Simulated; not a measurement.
One change: `C[SiH]([SiH3])BO` becomes `C[SiH]([SiH3])C=S`.

PBE0-D4/def2-TZVP geometries, multiplicity 1. Each molecule was computed in one conformer, which needn't be the lowest.

| property | `C[SiH]([SiH3])BO` |
| --- | --- |
| LUMO energy (PBE/def2-TZVPP) / eV | -2.04 |
| size of the dipole moment (B3LYP/def2-TZVPP) / D | 1.94 |
| HOMO–LUMO gap (PBE/def2-TZVPP) / eV | 4.19 |
| LUMO energy (PBE0/def2-TZVPP) / eV | -1.13 |
| HOMO energy (PBE0/def2-TZVPP) / eV | -7.38 |
| HOMO–LUMO gap (B3LYP/def2-TZVPP) / eV | 5.89 |

Question: Give the same properties after the change, and the shifts. (Best estimate.)

Answer: The calculation gave: 
| property | `C[SiH]([SiH3])C=S` | shift |
| --- | --- | --- |
| LUMO energy (PBE/def2-TZVPP) / eV | -3.57 | -1.53 |
| size of the dipole moment (B3LYP/def2-TZVPP) / D | 1.50 | -0.44 |
| HOMO–LUMO gap (PBE/def2-TZVPP) / eV | 1.57 | -2.62 |
| LUMO energy (PBE0/def2-TZVPP) / eV | -2.69 | -1.56 |
| HOMO energy (PBE0/def2-TZVPP) / eV | -6.35 | 1.03 |
| HOMO–LUMO gap (B3LYP/def2-TZVPP) / eV | 3.26 | -2.63 |

With PBE0 the HOMO rises by 1.03 eV and the LUMO falls by 1.56 eV, so the gap narrows by about 2.59 eV. PBE moves the HOMO by 1.09 eV and ωB97M-V by 0.90 eV. Dipoles are sizes alone; their direction can turn.

Positive LUMOs are unbound, so they and the gaps depend on the basis.

B3LYP here is the variant with VWN-RPA as its local correlation; programs differ in this.

Wall times of runs on species here (13 to 14 atoms): PBE0-D4/def2-TZVPP single point (2 runs), 2.2 to 3.9 s each; B97M-V/def2-TZVPP single point, 5.5 s; wB97M-V/def2-TZVPP single point (2 runs), 7.5 to 15 s each; PBE0-D4/def2-TZVP relaxation (2 runs), 17 to 46 s each; PBE0-D4/def2-TZVP vibrational analysis, 2.1 min. They ran on 4 threads of Arm Neoverse V2 or Intel Xeon 6975P-C. The hosts were shared with other jobs. The program was a development build.
